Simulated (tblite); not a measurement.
Parent: `[CH3:1][NH:2][SiH:3]([PH2:4])[PH2:5]` with C1–N2–Si3–P4 -42°, N2–Si3–P4–H -81° and -173°, N2–Si3–P5–H -84° and -177°, CH9NP2Si.

Computed geometry: GFN2-xTB, gas phase. One conformer each, not checked by frequencies here.

```
coordinate of the parent    value
                   C1–N2  1.443 Å
                  N2–Si3  1.719 Å
                  Si3–P4  2.270 Å
                  Si3–P5  2.253 Å
               C1–N2–Si3   121.2°
               N2–Si3–P4   111.9°
               N2–Si3–P5   104.1°
               P4–Si3–P5   114.2°
```

**Question.** How does the shared frame change in `[CH2:1]=[CH:2][CH2:3][N:4]([CH3:5])[SiH:6]([PH2:7])[PH2:8]` with C1–C2–C3–N4 12°, C2–C3–N4–C5 74°, C3–N4–Si6–P7 -37°, N4–Si6–P7–H -171° and -79°, N4–Si6–P8–H 68° and 160°, C4H13NP2Si? Atoms pair as C1 = C5, N2 = N4, Si3 = Si6, P4 = P8, P5 = P7 (parent first).

**Answer.** 
```csv
parent,relative,value in the relative,change
C1–N2,C5–N4,1.443 Å,0.000
N2–Si3,N4–Si6,1.716 Å,-0.003
Si3–P4,Si6–P8,2.259 Å,-0.011
Si3–P5,Si6–P7,2.259 Å,+0.006
C1–N2–Si3,C5–N4–Si6,122.5°,+1.3
N2–Si3–P4,N4–Si6–P8,106.1°,-5.8
N2–Si3–P5,N4–Si6–P7,106.0°,+1.9
P4–Si3–P5,P8–Si6–P7,119.0°,+4.8
```

Of the parent's bonds, Si3–P4 changes most (-0.011 Å). Bonds of the relative outside the shared frame: C1=C2 1.319, C2–C3 1.502, C3–N4 1.441 Å. Point group C1 → C1.

**Question.** How does the shared frame change in `[CH3:1][CH2:2][N:3]([CH3:4])[SiH:5]([PH2:6])[PH2:7]` with C1–C2–N3–C4 70°, C2–N3–Si5–P6 93°, N3–Si5–P6–H 78° and 171°, N3–Si5–P7–H 96° and -172°, C3H13NP2Si? Atoms pair as C1 = C4, N2 = N3, Si3 = Si5, P4 = P6, P5 = P7 (parent first).

**Answer.** 
```json
{"parent": "C1–N2", "relative": "C4–N3", "value in the relative": "1.442 Å", "change": "-0.001"}
{"parent": "N2–Si3", "relative": "N3–Si5", "value in the relative": "1.722 Å", "change": "+0.003"}
{"parent": "Si3–P4", "relative": "Si5–P6", "value in the relative": "2.274 Å", "change": "+0.004"}
{"parent": "Si3–P5", "relative": "Si5–P7", "value in the relative": "2.246 Å", "change": "-0.007"}
{"parent": "C1–N2–Si3", "relative": "C4–N3–Si5", "value in the relative": "117.2°", "change": "-4.0"}
{"parent": "N2–Si3–P4", "relative": "N3–Si5–P6", "value in the relative": "111.5°", "change": "-0.4"}
{"parent": "N2–Si3–P5", "relative": "N3–Si5–P7", "value in the relative": "106.5°", "change": "+2.4"}
{"parent": "P4–Si3–P5", "relative": "P6–Si5–P7", "value in the relative": "113.0°", "change": "-1.2"}
```

Of the parent's bonds, Si3–P5 changes most (-0.007 Å). Bonds of the relative outside the shared frame: C1–C2 1.527, C2–N3 1.444 Å. Point group C1 → C1.

**Question.** How does the shared frame change in `[CH3:1][CH2:2][CH2:3][N:4]([CH3:5])[SiH:6]([PH2:7])[PH2:8]` with C1–C2–C3–N4 -177°, C2–C3–N4–C5 -76°, C3–N4–Si6–P7 159°, N4–Si6–P7–H 102° and -166°, N4–Si6–P8–H 67° and 160°, C4H15NP2Si? Atoms pair as C1 = C5, N2 = N4, Si3 = Si6, P4 = P7, P5 = P8 (parent first).

**Answer.** 
| parent | relative | value in the relative | change |
| --- | --- | --- | --- |
| C1–N2 | C5–N4 | 1.442 Å | -0.001 |
| N2–Si3 | N4–Si6 | 1.716 Å | -0.003 |
| Si3–P4 | Si6–P7 | 2.255 Å | -0.015 |
| Si3–P5 | Si6–P8 | 2.253 Å | 0.000 |
| C1–N2–Si3 | C5–N4–Si6 | 120.6° | -0.6 |
| N2–Si3–P4 | N4–Si6–P7 | 104.8° | -7.1 |
| N2–Si3–P5 | N4–Si6–P8 | 106.1° | +2.0 |
| P4–Si3–P5 | P7–Si6–P8 | 116.1° | +1.9 |

Of the parent's bonds, Si3–P4 changes most (-0.015 Å). Bonds of the relative outside the shared frame: C1–C2 1.523, C2–C3 1.529, C3–N4 1.443 Å. Point group C1 → C1.

Time and hardware: 4 timed runs behind this (GFN2-xTB geometry optimisation; inputs of 14 to 23 atoms) took 1.9 to 2.6 s of wall time each, on one thread of various Arm Neoverse and Intel Xeon processors. The hosts were shared with other jobs, which can slow a run.
